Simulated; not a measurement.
All-electron atom: W9+ in [Kr] 4d10 4f13 5s2 5p3 6p1 (not the ground configuration).

All-electron calculation, Dirac Kohn-Sham, PBE, spin-unpolarised, spherical densities, finite nucleus; open shells fill j = l - 1/2 first; Fermi nuclear charge, rms radius 5.3658 fm. Program: a radial shooting solver on a logarithmic mesh with Libxc functionals.

Energy parts (eV):
part                       energy
total                  -439115.48
kinetic                 494626.97
electron-nucleus      -1086458.68
Hartree                 161404.22
exchange-correlation     -8688.00

Orbitals (lengths in bohr, moments of r in powers of bohr; <r^-3> diverges for s and p1/2; r(max) is where P^2 peaks):
orbital  occ.  eigenvalue (eV)      <r^2>  <r^-3>   r(max)  small-component weight
1s1/2       2        -69533.95  0.0004632       -  0.01146                7.79e-02
2s1/2       2        -12127.48   0.007063       -  0.06587                1.76e-02
2p1/2       2        -11606.85   0.005042       -  0.04896                1.77e-02
2p3/2       4        -10254.09   0.006242   16330  0.05580                1.60e-02
3s1/2       2        -2916.237    0.04612       -   0.1855                5.81e-03
3p1/2       2        -2683.801    0.04231       -   0.1737                5.75e-03
3p3/2       4        -2391.209    0.04889    3694   0.1877                5.26e-03
3d3/2       4        -1999.015    0.03790   638.7   0.1470                5.14e-03
3d5/2       6        -1935.369    0.03971   543.2   0.1509                5.01e-03
4s1/2       2        -726.8753     0.2273       -   0.4208                1.92e-03
4p1/2       2        -630.2557     0.2341       -   0.4204                1.83e-03
4p3/2       4        -562.0346     0.2687   862.8   0.4498                1.65e-03
4d3/2       4        -402.9591     0.2906   131.4   0.4461                1.46e-03
4d5/2       6        -390.2943     0.3032   109.5   0.4553                1.41e-03
5s1/2       2        -221.9931      1.111       -   0.9331                5.06e-04
5p1/2       2        -190.1771      1.263       -   0.9837                4.48e-04
4f5/2       6        -189.9368     0.3912   21.01   0.4216                1.04e-03
4f7/2       7        -187.5241     0.4006   20.10   0.4262                1.02e-03
5p3/2       1        -177.1088      1.425   167.2    1.049                4.07e-04
5d3/2       0        -129.6078      1.935   20.86    1.197                3.06e-04
5d5/2       0        -127.6037      1.998   17.59    1.218                2.99e-04
6s1/2       0        -103.4254      4.147       -    1.899                1.85e-04
6p1/2       1         -91.7790      4.789       -    2.043                1.67e-04
6p3/2       0         -87.6483      5.230   53.95    2.145                1.57e-04

The highest occupied level is 6p1/2 at -91.779 eV. The configuration is held as typed, so some empty levels lie below it. The density falls to 0.001 e/bohr^3 at r = 3.19 bohr. Summed over all electrons, <r^2> = 21.91 bohr^2, which gives a Langevin (diamagnetic) susceptibility term of -17.3 x 10^-6 cm^3/mol. The electron density at the nucleus is 1.425e+06 e/bohr^3.

Time and hardware: the run behind this took 0.18 s of wall time on one thread (processor not recorded).
